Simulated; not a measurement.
Problem. Neutral darmstadtium, configuration [Rn] 5f14 6d9 7s1 (a chosen configuration; the ground configuration is not known). Method: scalar-relativistic Kohn-Sham, revPBE, spin-polarised, spherical densities, finite nucleus; open shells are filled with parallel spins first (spin-orbit coupling, left out, can overturn this in heavy ions); Fermi nuclear charge, rms radius 6.05 fm (estimated from 0.836 A^(1/3) + 0.57 fm); computed with a radial shooting solver on a logarithmic mesh with Libxc functionals. Some entries of the table are withheld. Estimate them.

orbital,occ.,eigenvalue (eV),<r^2> (bohr^2)
1s up,1,-182921.6,0.0001500
1s down,1,-182921.6,0.0001500
2s up,1,-36899.13,0.002185
2s down,1,-36899.10,0.002185
2p up,3,-28087.44,0.002233
2p down,3,-28087.41,0.002233
3s up,1,-9832.428,0.01418
3s down,1,-9832.410,0.01418
3p up,3,-7474.795,0.01680
3p down,3,-7474.777,0.01680
3d up,5,-5985.650,0.01431
3d down,5,-5985.624,0.01431
4s up,1,-2772.319,0.06345
4s down,1,-2772.286,0.06345
4p up,3,-2008.812,0.07953
4p down,3,-2008.781,0.07953
4d up,5,-1441.821,0.08579
4d down,5,-1441.784,0.08578
4f up,7,-907.3056,0.07802
4f down,7,-907.2703,0.07802
5s up,1,-699.4686,0.2469
5s down,1,-699.3975,0.2469
5p up,3,-447.1377,0.3294
5p down,3,-447.0728,0.3294
5d up,5,-242.8499,0.4265
5d down,5,-242.7805,0.4264
6s up,1,-118.0083,1.060
6s down,1,-117.7721,1.058
5f up,7,-55.6459,0.6616
5f down,7,-55.5216,0.6597
6p up,3,-52.7927,1.703
6p down,3,-52.3056,1.691
7s up,1,-8.3527,7.881
7s down,0,-7.2682,8.214
6d up,5,-6.0446,(1)
6d down,4,-5.1029,(2)

Solution. 
(1) 6d up <r^2> (bohr^2): 4.479
(2) 6d down <r^2> (bohr^2): 4.508

Time and hardware: the calculation behind this took 0.41 s of wall time on one thread (processor not recorded).
